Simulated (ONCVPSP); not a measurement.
**Np (Z = 93): ONCV pseudisation with PBE, scalar-relativistic reference atom.**

ONCVPSP 4.0.1 was run on this input:

```
# ATOM AND REFERENCE CONFIGURATION
# atsym  z   nc   nv     iexc    psfile
  Np 93.00   13    5        4      upf
#
#   n    l    f
    1    0    2.00
    2    0    2.00
    2    1    6.00
    3    0    2.00
    3    1    6.00
    3    2   10.00
    4    0    2.00
    4    1    6.00
    4    2   10.00
    4    3   14.00
    5    0    2.00
    5    1    6.00
    5    2   10.00
    5    3    3.50
    6    0    2.00
    6    1    6.00
    6    2    1.50
    7    0    2.00
#
# PSEUDOPOTENTIAL AND OPTIMIZATION
# lmax
    3
#
#   l,   rc,      ep,       ncon, nbas, qcut
    0    2.20    0.00    4    7    4.30
    1    2.55    0.00    3    7    6.70
    2    4.00    0.00    3    8    3.90
    3    1.15    0.00    4    8    9.80
#
# LOCAL POTENTIAL
# lloc, lpopt,  rc(5),   dvloc0
    3    5    1.15    0.00
#
# VANDERBILT-KLEINMAN-BYLANDER PROJECTORs
# l, nproj, debl
    0    3    2.50
    1    1    1.00
    2    1    0.80
    3    0    1.70
#
# MODEL CORE CHARGE
# icmod, fcfact, rcfact
    0    0.00    0.00
#
# LOG DERIVATIVE ANALYSIS
# epsh1, epsh2, depsh
   -3.00    5.00    0.02
#
# OUTPUT GRID
# rlmax, drl
    6.00    0.01
#
# TEST CONFIGURATIONS
# ncnf
    4
# nvcnf
#   n    l    f
    5
    5    3    4.00
    6    0    2.00
    6    1    6.00
    6    2    1.00
    7    0    2.00
#
    5
    5    3    4.00
    6    0    2.00
    6    1    6.00
    6    2    1.00
    7    0    1.00
#
    5
    5    3    4.00
    6    0    2.00
    6    1    6.00
    6    2    1.00
    7    0    0.00
#
    5
    5    3    3.00
    6    0    2.00
    6    1    6.00
    6    2    2.00
    7    0    2.00
#
```

Command:

```bash
oncvpsp.x < Np.dat > Np.out
```

Output (shortened: citation, most of the input echo, consistency checks and plot data are left out):

```
ONCVPSP  (Optimized Norm-Conservinng Vanderbilt PSeudopotential)
scalar-relativistic version 4.0.1

#   n    l    f        energy (Ha)
    1    0    2.00    -4.3817100E+03
    2    0    2.00    -8.2275571E+02
    2    1    6.00    -6.8037914E+02
    3    0    2.00    -2.0857465E+02
    3    1    6.00    -1.6918355E+02
    3    2   10.00    -1.3572499E+02
    4    0    2.00    -5.3601072E+01
    4    1    6.00    -4.0747769E+01
    4    2   10.00    -2.8053875E+01
    4    3   14.00    -1.4671433E+01
    5    0    2.00    -1.2066894E+01
    5    1    6.00    -8.0724964E+00
    5    2   10.00    -3.9259869E+00
    5    3    3.50    -2.1489807E-01
    6    0    2.00    -1.8887859E+00
    6    1    6.00    -9.2133437E-01
    6    2    1.50    -9.8006710E-02
    7    0    2.00    -1.6544262E-01

Reference configufation results
  iterations    26
  all-electron total energy (Ha)   -2.87672761D+04

Begin loop to  construct optimized pseudo wave functions
and semi-local pseudopoentials for all angular momenta

   Wellstate for l =  0  n =  9
     eigenvalue =   2.3346
     asymptotic potential =   2.8346
     half-point radius =  4.4188

Calculating optimized projector #   1

 for l=   0

    Fraction of norm inside rc  0.943674
    Optimizing pswf for qcut=   4.30 a_B^-1,  ecut=   9.24 Ha
    Residual kinetic energy error=  5.99D-04 Ha

    Energy error per electron        Cutoff
         Ha          eV             Ha
         0.01000     0.27211        6.27
         0.00100     0.02721        8.95
         0.00010     0.00272       22.60
         0.00001     0.00027       28.84

Calculating optimized projector #   2

 for l=   0

    Fraction of norm inside rc  0.067134
    Optimizing pswf for qcut=   4.30 a_B^-1,  ecut=   9.24 Ha
    Residual kinetic energy error=  4.92D-04 Ha

    Energy error per electron        Cutoff
         Ha          eV             Ha
         0.01000     0.27211        4.96
         0.00100     0.02721        8.51
         0.00010     0.00272       16.51
         0.00001     0.00027       31.33

Calculating optimized projector #   3

 for l=   0

    Fraction of norm inside rc  0.125371
    Optimizing pswf for qcut=   4.30 a_B^-1,  ecut=   9.24 Ha
    Residual kinetic energy error=  6.21D-03 Ha

    Energy error per electron        Cutoff
         Ha          eV             Ha
         0.01000     0.27211        8.67
         0.00100     0.02721       16.11
         0.00010     0.00272       32.36
         0.00001     0.00027       39.56

Calculating optimized projector #   1

 for l=   1

    Fraction of norm inside rc  0.901860
    Optimizing pswf for qcut=   6.69 a_B^-1,  ecut=  22.40 Ha
    Residual kinetic energy error=  1.10D-08 Ha

    Energy error per electron        Cutoff
         Ha          eV             Ha
         0.01000     0.27211        8.74
         0.00100     0.02721       12.65
         0.00010     0.00272       15.51
         0.00001     0.00027       17.74

Calculating optimized projector #   1

 for l=   2

    Fraction of norm inside rc  0.792560
    Optimizing pswf for qcut=   3.90 a_B^-1,  ecut=   7.62 Ha
    Residual kinetic energy error=  4.25D-08 Ha

    Energy error per electron        Cutoff
         Ha          eV             Ha
         0.01000     0.27211        3.32
         0.00100     0.02721        4.53
         0.00010     0.00272        5.39
         0.00001     0.00027        6.26

Calculating optimized projector #   1

 for l=   3

    Fraction of norm inside rc  0.434223
    Optimizing pswf for qcut=   9.82 a_B^-1,  ecut=  48.17 Ha
    Residual kinetic energy error=  4.52D-03 Ha

    Energy error per electron        Cutoff
         Ha          eV             Ha
         0.01000     0.27211       44.22
         0.00100     0.02721      108.43
         0.00010     0.00272      197.10
         0.00001     0.00027      247.28

Construct Vanderbilt / Kleinmman-Bylander projectors

B matrix Hermiticity error, ll=   0
   1   2    1.7965E-04
   1   3    5.2071E-04
   2   3   -1.2257E-04

  Orthonormal projector coefficients  2.0473E+01  5.0147E+00  1.1468E+00

Pseudoatom total energy  -60.526933

Diagnostic tests using Vanderbilt-Kleinman-Bylander pseudopotentials
  1 or more projectors used as specified by nproj input data

   l    rcore       rmatch      e in        delta e   norm test  slope test

   0   2.2116856   2.2788372  -1.8887859   0.0000008   1.0001637   1.0001583
   0   2.2116856   2.2788372  -0.1654426   0.0000019   1.0000312   1.0000277
   0   2.2116856   2.2788372   2.3345574   0.0000356   1.0002550   1.0002550

   1   2.5531418   2.6306607  -0.9213344  -0.0000021   0.9999968   0.9999976

   2   4.0227354   4.1448743  -0.0980067  -0.0000017   0.9999971   0.9999882

   3   1.1522414   1.1872260  -0.2148981   0.0000748   1.0000260   0.9998844

 Testing for bound ghosts
   n   l    E NL Schr. Eq   E Basis Diag.   E Cutoff

   1   0       -1.888785       -1.883210     54.10
   2   0       -0.165441       -0.141248     54.10

       1                       -3.781551     23.96  WARNING - GHOST(-)
   2   1       -0.921336       -0.920663     23.96

       2                       -1.029614     15.98  WARNING - GHOST(-)
   3   2       -0.098008       -0.097760     15.98

 Testing for highly-localized positive-energy ghosts
       l    <radius>/rc     E Basis Diag.   E Cutoff

       0        0.537873        1.264486     54.10  WARNING - GHOST(+)

Test configuration 0

   n   l     f        eae           eps        diff
   1   0  2.0000-4381.70998686
   2   0  2.0000 -822.75571367
   2   1  6.0000 -680.37913951
   3   0  2.0000 -208.57465238
   3   1  6.0000 -169.18355380
   3   2 10.0000 -135.72498710
   4   0  2.0000  -53.60107194
   4   1  6.0000  -40.74776853
   4   2 10.0000  -28.05387537
   4   3 14.0000  -14.67143270
   5   0  2.0000  -12.06689427
   5   1  6.0000   -8.07249639
   5   2 10.0000   -3.92598688
   5   3  3.5000   -0.21489807   -0.21482329    7.48D-05
   6   0  2.0000   -1.88878586   -1.88878503    8.35D-07
   6   1  6.0000   -0.92133437   -0.92133643   -2.06D-06
   6   2  1.5000   -0.09800671   -0.09800843   -1.72D-06
   7   0  2.0000   -0.16544262   -0.16544072    1.91D-06

    Total energies and differences
      AE_ref= -2.87672761D+04  AE_tst= -2.87672761D+04  dif=  0.00D+00
      PS_ref= -6.05269328D+01  PS_tst= -6.05269328D+01  dif=  1.56D-13
      PSP excitation error= -1.56D-13

Test configuration 1

   n   l     f        eae           eps        diff
   1   0  2.0000-4381.63090390
   2   0  2.0000 -822.67236553
   2   1  6.0000 -680.29612581
   3   0  2.0000 -208.48534622
   3   1  6.0000 -169.09426325
   3   2 10.0000 -135.63601711
   4   0  2.0000  -53.51278466
   4   1  6.0000  -40.65970604
   4   2 10.0000  -27.96584049
   4   3 14.0000  -14.58276134
   5   0  2.0000  -11.98030873
   5   1  6.0000   -7.98796134
   5   2 10.0000   -3.84608723
   5   3  4.0000   -0.15698419   -0.15490184    2.08D-03
   6   0  2.0000   -1.83585275   -1.83053768    5.32D-03
   6   1  6.0000   -0.88170864   -0.88096470    7.44D-04
   6   2  1.0000   -0.08316940   -0.08394266   -7.73D-04
   7   0  2.0000   -0.15818048   -0.15777899    4.01D-04

    Total energies and differences
      AE_ref= -2.87672761D+04  AE_tst= -2.87673246D+04  dif= -4.85D-02
      PS_ref= -6.05269328D+01  PS_tst= -6.05737137D+01  dif= -4.68D-02
      PSP excitation error= -1.71D-03

Test configuration 2

   n   l     f        eae           eps        diff
   1   0  2.0000-4381.85835401
   2   0  2.0000 -822.89883156
   2   1  6.0000 -680.52260873
   3   0  2.0000 -208.71143963
   3   1  6.0000 -169.32035813
   3   2 10.0000 -135.86209176
   4   0  2.0000  -53.73897273
   4   1  6.0000  -40.88589507
   4   2 10.0000  -28.19201030
   4   3 14.0000  -14.80889190
   5   0  2.0000  -12.20643579
   5   1  6.0000   -8.21412861
   5   2 10.0000   -4.07228934
   5   3  4.0000   -0.38282023   -0.38139617    1.42D-03
   6   0  2.0000   -2.06291739   -2.05798723    4.93D-03
   6   1  6.0000   -1.10859206   -1.10780173    7.90D-04
   6   2  1.0000   -0.29015956   -0.29088922   -7.30D-04
   7   0  1.0000   -0.34711395   -0.34660727    5.07D-04

    Total energies and differences
      AE_ref= -2.87672761D+04  AE_tst= -2.87670741D+04  dif=  2.02D-01
      PS_ref= -6.05269328D+01  PS_tst= -6.03235046D+01  dif=  2.03D-01
      PSP excitation error= -1.40D-03

Test configuration 3

   n   l     f        eae           eps        diff
   1   0  2.0000-4382.12256016
   2   0  2.0000 -823.16167157
   2   1  6.0000 -680.78547106
   3   0  2.0000 -208.97361063
   3   1  6.0000 -169.58252759
   3   2 10.0000 -136.12425384
   4   0  2.0000  -54.00122133
   4   1  6.0000  -41.14813707
   4   2 10.0000  -28.45422147
   4   3 14.0000  -15.07103630
   5   0  2.0000  -12.46844415
   5   1  6.0000   -8.47615706
   5   2 10.0000   -4.33432583
   5   3  4.0000   -0.64332015   -0.64292852    3.92D-04
   6   0  2.0000   -2.32545404   -2.32112674    4.33D-03
   6   1  6.0000   -1.36909392   -1.36832134    7.73D-04
   6   2  1.0000   -0.52595342   -0.52637022   -4.17D-04

    Total energies and differences
      AE_ref= -2.87672761D+04  AE_tst= -2.87666238D+04  dif=  6.52D-01
      PS_ref= -6.05269328D+01  PS_tst= -5.98734514D+01  dif=  6.53D-01
      PSP excitation error= -1.12D-03

Test configuration 4

   n   l     f        eae           eps        diff
   1   0  2.0000-4381.79307865
   2   0  2.0000 -822.84347135
   2   1  6.0000 -680.46652527
   3   0  2.0000 -208.66905321
   3   1  6.0000 -169.27793304
   3   2 10.0000 -135.81900948
   4   0  2.0000  -53.69416685
   4   1  6.0000  -40.84058581
   4   2 10.0000  -28.14664546
   4   3 14.0000  -14.76492270
   5   0  2.0000  -12.15764772
   5   1  6.0000   -8.16083556
   5   2 10.0000   -4.00903842
   5   3  3.0000   -0.27501500   -0.27818389   -3.17D-03
   6   0  2.0000   -1.94209270   -1.94921274   -7.12D-03
   6   1  6.0000   -0.96071060   -0.96222087   -1.51D-03
   6   2  2.0000   -0.11270230   -0.11189889    8.03D-04
   7   0  2.0000   -0.17185856   -0.17253950   -6.81D-04

    Total energies and differences
      AE_ref= -2.87672761D+04  AE_tst= -2.87672054D+04  dif=  7.07D-02
      PS_ref= -6.05269328D+01  PS_tst= -6.04562971D+01  dif=  7.06D-02
      PSP excitation error=  7.55D-05
```

Note: ghosts flagged at negative energy: p at -102.9 eV, d at -28.0 eV; GHOST(+) flagged for s at 34.4 eV. A true bound ghost makes a file unfit for plane-wave use.

The run took about 5.6 s on one core of a shared server CPU.
